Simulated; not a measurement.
Gas-phase electronic energies from the program, PBE0-D4/def2-TZVP geometries. CCSD(T)/CBS adds triple-zeta CCSD(T) − MP2 to the extrapolated MP2 energy (def2 sets, frozen cores). One conformer a species, not always the lowest.

Consider the redistribution: `C[SiH](O)[SiH2]O` + `O[SiH](O)C[SiH2]F` → `C[SiH](F)[SiH2]O` + `O[SiH2]C[SiH](O)O`.

| species | SCS-MP2/def2-QZVPP energy (Eh) |
| --- | --- |
| `C[SiH](O)[SiH2]O` | -771.34359 |
| `O[SiH](O)C[SiH2]F` | -870.60280 |
| `C[SiH](F)[SiH2]O` | -795.37456 |
| `O[SiH2]C[SiH](O)O` | -846.57022 |

(1) Work out ΔE.

Largest T1 diagnostic among the species: 0.012.

Results:

(1) ΔE = (-795.37456) + (-846.57022) − (-771.34359) − (-870.60280) = 0.00161 Eh = +4.2 kJ/mol. CCSD(T)/CBS gives +3.9 kJ/mol.

Wall-clock time of a run on species here: PBE0-D4/def2-TZVP vibrational analysis, 11 min. It ran on 4 threads (processor not recorded). Development build of the program.
